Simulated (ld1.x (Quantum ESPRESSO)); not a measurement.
**PBE PAW dataset for cadmium (Cd), scalar-relativistic all-electron reference.**

ld1.x (Quantum ESPRESSO) 7.5 was run on this input:

```
&input
   title='Cd', zed=48., rel=1, dft='PBE', iswitch=3,
   config='[Kr] 4d10 5s2 5p0',
   nld=2, rlderiv=3.00, eminld=-2.0, emaxld=5.0, deld=0.02
 /
 &inputp
   pseudotype=3, lpaw=.true., tm=.true., lloc=-1, rcloc=1.90,
   nlcc=.true., new_core_ps=.true., rcore=1.50,
   which_augfun='BESSEL', rmatch_augfun=1.10,
   file_pseudopw='Cd.UPF', file_wfcaegen='ae.wfc', file_wfcncgen='nc.wfc', file_beta='beta', file_chi='chi', file_wfcusgen='us.wfc'
 /
4
5S  1  0   2.00   0.00  1.55  1.75  0.0
5S  1  0   0.00  -0.05  1.55  1.75  0.0
5P  2  1   0.00   0.00  2.00  2.75  0.0
5P  2  1   0.00   1.10  2.00  2.75  0.0
 &test
   configts(1)='5s2 5p0'
 /
```

Command:

```bash
ld1.x < Cd.in > Cd.out
```

Output (shortened: banner, matrices, multipoles, cross overlaps and the repeated all-electron block are left out):

```
[... start of the log left out ...]
     s(3P/3P) =  1.000000  <r> =   0.3571  <r2> =    0.1480  r(max) =   0.3178
     s(4S/4S) =  1.000000  <r> =   0.8791  <r2> =    0.8757  r(max) =   0.7916
     s(4P/4P) =  1.000000  <r> =   0.9602  <r2> =    1.0567  r(max) =   0.8427
     s(3D/3D) =  1.000000  <r> =   0.3347  <r2> =    0.1333  r(max) =   0.2668
     s(4D/4D) =  1.000000  <r> =   1.2895  <r2> =    2.0329  r(max) =   0.9790
     s(5S/5S) =  1.000000  <r> =   2.8995  <r2> =    9.7602  r(max) =   2.3486
     s(5P/5P) =  1.000000  <r> =   4.5624  <r2> =   25.1869  r(max) =   3.3328

     ------------------------ End of All-electron run ------------------------

     --------------------- Generating PAW atomic setup --------------------

      Generating local potential from pseudized AE potential:
      Matching radius rcloc =   1.9000

      Local pseudo, rcloc= 1.923 Estimated cut-off energy=     6.82 Ry

      Computing core charge for nlcc:

       r > 1.52 : true rho core
      Core charge pseudized with two Bessel functions
      Integrated core pseudo-charge :  20.09
      Wfc-us  5S rcutus= 1.740  Estimated cut-off energy=    38.97 Ry
      Wfc-us  5S rcutus= 1.740  Estimated cut-off energy=    39.31 Ry
      Wfc-us  5P rcutus= 2.729  Estimated cut-off energy=     9.77 Ry
      Wfc-us  5P rcutus= 2.729  Estimated cut-off energy=    12.01 Ry

     Required augmentation: BESSEL   radius:    1.100000
     Suggested rho cutoff for augmentation:  44.27 Ry

 %%%%%%%%%%%%%%%%%%%%%%%%%%%%%%%%%%%%%%%%%%%%%%%%%%%%%%%%%%%%%%%%%%%%%%%%%%%%%%
     Error in routine new_paw_hamiltonian (1):
     negative rho
 %%%%%%%%%%%%%%%%%%%%%%%%%%%%%%%%%%%%%%%%%%%%%%%%%%%%%%%%%%%%%%%%%%%%%%%%%%%%%%

     stopping ...
```

The run stopped because the spherical valence density built from the smooth waves and the augmentation charge turned negative at some radius.

The run took about 0.19 s on one core of a shared server CPU.
